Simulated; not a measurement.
All-electron atom: Fm26+ in [Xe] 4f14 5d6 (the NIST ground configuration).

Calculated with a radial shooting solver on a logarithmic mesh with Libxc functionals: Dirac Kohn-Sham, BLYP, spin-unpolarised, spherical densities, finite nucleus; open shells fill j = l - 1/2 first; Fermi nuclear charge, rms radius 5.89 fm (estimated from 0.836 A^(1/3) + 0.57 fm).

Energy parts (eV):
part                       energy
total                  -942159.09
kinetic                1214582.80
electron-nucleus      -2436569.16
Hartree                 294367.62
exchange-correlation    -14540.34

Orbitals (lengths in bohr, moments of r in powers of bohr; <r^-3> diverges for s and p1/2):
orbital  occ.  eigenvalue (eV)       <r^4>  <r^-3>
1s1/2       2        -142836.1   1.242e-07       -
2s1/2       2        -28116.80  0.00001608       -
2p1/2       2        -27257.96   8.901e-06       -
2p3/2       4        -21410.45  0.00001967   48070
3s1/2       2        -7785.658   0.0005698       -
3p1/2       2        -7383.597   0.0004736       -
3p3/2       4        -6005.354   0.0008403   12390
3d3/2       4        -5371.753   0.0005195    2224
3d5/2       6        -5106.796   0.0006081    1623
4s1/2       2        -2560.065     0.01095       -
4p1/2       2        -2372.196     0.01085       -
4p3/2       4        -1994.366     0.01790    3464
4d3/2       4        -1697.433     0.01768   596.6
4d5/2       6        -1629.901     0.02013   422.5
4f5/2       6        -1239.894     0.01797   110.6
4f7/2       8        -1220.877     0.01907   102.3
5s1/2       2        -1065.815      0.1534       -
5p1/2       2        -985.2288      0.1693       -
5p3/2       4        -874.7189      0.2574    1038
5d3/2       4        -751.3148      0.3197   167.9
5d5/2       2        -732.4319      0.3535   119.7
6s1/2       0        -577.4606       1.390       -
6p1/2       0        -541.2930       1.594       -
6p3/2       0        -498.4618       2.222   411.9

The highest occupied level is 5d5/2 at -732.43 eV. The density falls to 0.001 e/bohr^3 at r = 1.55 bohr. The electron density at the nucleus is 1.218e+07 e/bohr^3.

The run behind this needed 0.14 s of wall time on one thread (processor not recorded).
